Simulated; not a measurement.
Reactions of CH$_{4}$BBrO, SMILES `COBBr`.

Isolated molecules relaxed with PBE0-D4/def2-TZVP; ΔE leaves out vibrations. CBS: MP2 limit from def2 TZ/QZ plus the TZ coupled-cluster correction, frozen cores. This one scheme is used for every species. DFT in def2-TZVPP. For Br, Mg outer-core shells are correlated without core-valence functions, which leaves a few kJ/mol of doubt a bond. Scalar relativity is left out up to krypton. Each species was taken in one conformer, which may not be the lowest.

| reaction | ωB97M-V (kcal/mol) | ωB97X-V (kcal/mol) |
| --- | --- | --- |
| `COBBr` + `FB(Cl)Br` → `COBB(F)Cl` + Br₂ | 62.7 | 61.7 |
| `COBBr` + `[OH][Al]([OH])[SH]` → `COBS` + `[OH][Al]([OH])[Br]` | -10.0 | -10.0 |
| `COBBr` + `[NH2][Mg][OH]` → `COBO` + `[NH2][Mg][Br]` | -35.6 | -35.4 |
| `COBBr` + `BBr` → `BOC` + `BrBBr` | 1.2 | 1.4 |
| `COBBr` + H–F → `FBBr` + CH₃OH | 0.7 | 0.5 |
| `COBBr` + CH₄ → `CBOC` + HBr | 19.0 | 19.1 |

Problem. Give the CCSD(T)/CBS values in the same order. (Estimate.)

Solution. The calculation gave: 63.3, -9.5, -33.5, 1.0, 2.2, 19.8 kcal/mol.

Largest T1 diagnostic: 0.014, for `COBB(F)Cl`.

Wall-clock times of runs on species here (2 to 11 atoms): PBE0-D4/def2-TZVPP single point (19 runs), 0.15 to 6.5 s each; PBE0-D4/def2-TZVP vibrational analysis (18 runs), 1.2 s to 2.6 min each. They ran on 2 to 4 threads of AMD EPYC 7R13 or Arm Neoverse V1 (where recorded). Some hosts were shared, and the program was a development build.
